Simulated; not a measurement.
Isoelectronic series with 1 electrons, all held in the configuration 1s1, which need not be the ground one along the series. Calculated with a radial shooting solver on a logarithmic mesh with Libxc functionals: scalar-relativistic Kohn-Sham, r2SCAN, spin-unpolarised, spherical densities, finite nucleus; meta-GGA in the generalised Kohn-Sham scheme; Fermi nuclear charge, rms radius of each element as measured or else 0.836 A^(1/3) + 0.57 fm. Total energies (hartree) and orbital eigenvalues (eV) (* marks an orbital that is empty in some or all of the ions):

ion	E (hartree)	2p*	2s*	1s
I52+	-1457.73876	-9364.445	-9647.413	-39318.72
Ba55+	-1635.6998	-10504.52	-10861.44	-44138.84
Pr58+	-1825.4863	-11714.79	-12160.79	-49280.22
Sm61+	-2027.4802	-12996.29	-13548.83	-54753.22
Tb64+	-2242.1574	-14350.14	-15029.56	-60570.70
Er67+	-2469.9554	-15777.51	-16607.06	-66744.52
Lu70+	-2711.4570	-17279.65	-18286.29	-73290.46
W73+	-2967.3014	-18857.89	-20072.75	-80225.83
Ir76+	-3238.1354	-20513.63	-21972.39	-87568.14
Hg79+	-3524.7253	-22248.35	-23992.03	-95338.13
Bi82+	-3827.9481	-24063.63	-26139.49	-103559.6
Rn85+	-4148.6598	-25961.12	-28423.03	-112255.6
Ac88+	-4488.2740	-27942.56	-30854.16	-121464.4
U91+	-4847.5392	-30009.85	-33441.93	-131206.4
Am94+	-5228.3940	-32164.87	-36202.07	-141534.0
Cf97+	-5632.6351	-34409.71	-39150.80	-152495.7

Timing: 16 timed runs behind this needed 0.02 s of wall time each, on one thread (processor not recorded).
